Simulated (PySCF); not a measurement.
Orbital gap (eV) of eight halogen compounds: PBE beside M06-2X, computed with PySCF for isolated molecules in the bases named; differences from unrounded values. The eight are the first of their class met in an unordered collection, after screening for sound electronic states; none was chosen by its value. Each molecule has one DFT geometry for both levels.

```json
[
 {"molecule": "C₅H₄F₂O, SMILES O=C1C=C(F)C[C@H]1F", "basis": "def2-TZVP", "M06-2X": "8.50", "PBE": "?", "difference": "?"},
 {"molecule": "C3H3F3, SMILES C1(F)(C[C@@H]1F)F", "basis": "def2-TZVP", "M06-2X": "11.68", "PBE": "6.68", "difference": "-5.00"},
 {"molecule": "C₄H₆F₂, SMILES CC(C)=C(F)F", "basis": "def2-TZVP", "M06-2X": "9.90", "PBE": "?", "difference": "?"},
 {"molecule": "Se(Cl)(OMe) (CH3ClOSe), SMILES CO[Se]Cl", "basis": "def2-TZVP", "M06-2X": "6.89", "PBE": "2.53", "difference": "-4.36"},
 {"molecule": "C4HCl2F, SMILES C#CC(F)=C(Cl)Cl", "basis": "def2-TZVP", "M06-2X": "7.60", "PBE": "?", "difference": "?"},
 {"molecule": "C4H2BrCl, SMILES C#C/C=C(/Cl)Br", "basis": "def2-TZVP", "M06-2X": "7.42", "PBE": "3.59", "difference": "-3.83"},
 {"molecule": "2-chlorobuta-1,3-diene (C4H5Cl), SMILES C=C(Cl)C=C", "basis": "def2-TZVP", "M06-2X": "7.74", "PBE": "3.82", "difference": "-3.92"},
 {"molecule": "C₄H₄Cl₂, SMILES C(/Cl)=C/C(Cl)=C", "basis": "def2-TZVP", "M06-2X": "7.39", "PBE": "3.53", "difference": "-3.85"}
]
```

Q: What belongs in the gaps? (The exact figures need the calculation; the answer reports its results.)

A: 
- C₅H₄F₂O, SMILES O=C1C=C(F)C[C@H]1F, PBE: 3.33
- C₅H₄F₂O, SMILES O=C1C=C(F)C[C@H]1F, difference: -5.17
- C₄H₆F₂, SMILES CC(C)=C(F)F, PBE: 5.51
- C₄H₆F₂, SMILES CC(C)=C(F)F, difference: -4.39
- C4HCl2F, SMILES C#CC(F)=C(Cl)Cl, PBE: 3.66
- C4HCl2F, SMILES C#CC(F)=C(Cl)Cl, difference: -3.94

PBE lies below M06-2X in 8 and above it in 0 of the eight; the mean signed difference is -4.31 and the largest -5.17 eV.
